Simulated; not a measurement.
One change: `OC1COB1[SiH3]` becomes `OC1COB1F`.

PBE0-D4/def2-TZVP geometries, multiplicity 1. Each molecule was computed in one conformer, which needn't be the lowest.

```tsv
property	`OC1COB1[SiH3]`
HOMO–LUMO gap (ωB97M-V/def2-TZVPP) / eV	10.28
HOMO energy (ωB97M-V/def2-TZVPP) / eV	-9.50
LUMO energy (PBE/def2-TZVPP) / eV	-2.14
LUMO energy (B3LYP/def2-TZVPP) / eV	-1.39
HOMO–LUMO gap (B3LYP/def2-TZVPP) / eV	5.66
size of the dipole moment (PBE/def2-TZVPP) / D	1.29
```

(1) Give the same properties after the change, and the shifts. (Estimate.)

Results:

(1) Computed: 
```
                                      property  `OC1COB1F`  shift
       HOMO–LUMO gap (ωB97M-V/def2-TZVPP) / eV       12.31   2.03
         HOMO energy (ωB97M-V/def2-TZVPP) / eV      -10.58  -1.08
             LUMO energy (PBE/def2-TZVPP) / eV       -1.02   1.12
           LUMO energy (B3LYP/def2-TZVPP) / eV       -0.34   1.05
         HOMO–LUMO gap (B3LYP/def2-TZVPP) / eV        7.61   1.95
size of the dipole moment (PBE/def2-TZVPP) / D        3.26   1.97
```

With PBE0 the HOMO falls by 0.95 eV and the LUMO rises by 1.16 eV, so the gap widens by about 2.11 eV. PBE moves the HOMO by -0.73 eV and ωB97M-V by -1.08 eV. Dipoles are sizes alone; their direction can turn.

B3LYP here is the variant with VWN-RPA as its local correlation; programs differ in this.

Positive LUMOs are unbound, so they and the gaps depend on the basis.

Wall times of runs on species here (10 to 13 atoms): PBE0-D4/def2-TZVPP single point (2 runs), 1.6 to 4.7 s each; wB97M-V/def2-TZVPP single point (2 runs), 5.5 to 18 s each; PBE0-D4/def2-TZVP relaxation (2 runs), 12 to 64 s each. They ran on 4 threads of Arm Neoverse V1 or Intel Xeon 6975P-C. The hosts were shared with other jobs. The program was a development build.
